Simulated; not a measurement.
Reaction (formal exchange of groups at the Al–C bond): `O[CH2][Al]([F])[Cl]` + `C=CCO` → `C=C[CH2][Al]([F])[Cl]` + `OCO`

Computed with an electronic-structure code on PBE0-D4/def2-TZVP structures; ΔE is electronic, products minus reactants. CBS: MP2 limit from def2 TZ/QZ plus the TZ coupled-cluster correction, frozen cores. This one scheme is used for every species. Functionals use def2-TZVPP. B3LYP here is the variant with VWN-RPA as its local correlation; programs differ in this. Each species was taken in one conformer, which may not be the lowest.

`O[CH2][Al]([F])[Cl]`:

```xyz
8

O     1.522    0.211   -0.678
C     0.471    0.702    0.145
Al   -1.131   -0.426    0.086
F    -2.632    0.104    0.489
Cl   -0.905   -2.425   -0.481
H     1.647   -0.726   -0.508
H     0.811    0.865    1.180
H     0.216    1.697   -0.233
```

`C=CCO`:

```xyz
10

C     1.304    0.080   -0.841
C     0.522    0.346    0.196
C    -0.961    0.182    0.189
O    -1.405   -0.694    1.209
H     0.890   -0.268   -1.783
H     2.379    0.209   -0.795
H     0.955    0.687    1.134
H    -1.295   -0.152   -0.803
H    -1.449    1.139    0.396
H    -0.940   -1.528    1.099
```

`C=C[CH2][Al]([F])[Cl]`:

Cartesian coordinates in Å:
```
C 0.988 -1.120 -0.103
C -0.017 -0.535 -0.780
C -1.267 -0.012 -0.165
Al -0.040 1.203 0.725
F 0.354 0.930 2.302
Cl 0.724 2.921 -0.186
H 1.921 -1.366 -0.592
H 0.884 -1.410 0.940
H 0.163 -0.269 -1.820
H -1.713 -0.692 0.561
H -1.996 0.348 -0.882
```

`OCO`:

Cartesian coordinates in Å:
```
O 0.354 0.135 1.158
C 0.282 -0.233 -0.187
O -0.850 0.275 -0.830
H 0.410 1.095 1.200
H 0.297 -1.328 -0.187
H 1.133 0.145 -0.762
H -1.626 -0.089 -0.393
```

**Question.** Is it downhill or uphill in electronic energy at CCSD(T)/CBS, and by how much? (Best estimate.)

**Answer.** Computed: Downhill: ΔE = -67.0 kJ/mol.

**Question.** What do these levels give: r2SCAN-D4, ωB97X-V, ωB97M-V, PBE, PBE0, B3LYP, HF/def2-TZVPP, SCS-MP2/def2-TZVPP, CCSD(T)/def2-TZVPP, HF/def2-QZVPP, SCS-MP2/def2-QZVPP, CCSD/CBS(def2)? (Best estimate.)

**Answer.** The program gave: r2SCAN-D4 -77.1, ωB97X-V -67.6, ωB97M-V -68.7, PBE -64.4, PBE0 -69.7, B3LYP -55.6, HF/def2-TZVPP -58.9, SCS-MP2/def2-TZVPP -68.1, CCSD(T)/def2-TZVPP -68.5, HF/def2-QZVPP -58.3, SCS-MP2/def2-QZVPP -66.9, CCSD/CBS(def2) -64.6 kJ/mol.

Largest T1 diagnostic among the species: 0.011.

In def2-TZVPP, CCSD(T) changes the Hartree–Fock value by −9.7 kJ/mol (the triples alone add −2.4 kJ/mol) and MP2 changes it by −16.4 kJ/mol. From PBE to PBE0 (25 % exact exchange), in def2-TZVPP and without D4, ΔE moves by −5.3 kJ/mol.

Wall times of runs on species here (7 to 11 atoms): PBE0-D4/def2-TZVPP single point (4 runs), 1 to 4.7 s each; r2SCAN-D4/def2-TZVPP single point (4 runs), 1.9 to 7.5 s each; wB97M-V/def2-TZVPP single point (4 runs), 3.4 to 19 s each; B97M-V/def2-TZVPP single point (3 runs), 4.9 to 14 s each; PBE0-D4/def2-TZVP relaxation (4 runs), 6 to 80 s each; PBE0-D4/def2-TZVP vibrational analysis (3 runs), 60 s to 3.7 min each. They ran on 2 to 4 threads of AMD EPYC 7R13 or Arm Neoverse V1 (where recorded). Some hosts were shared, so the times are rough. The program was a development build.
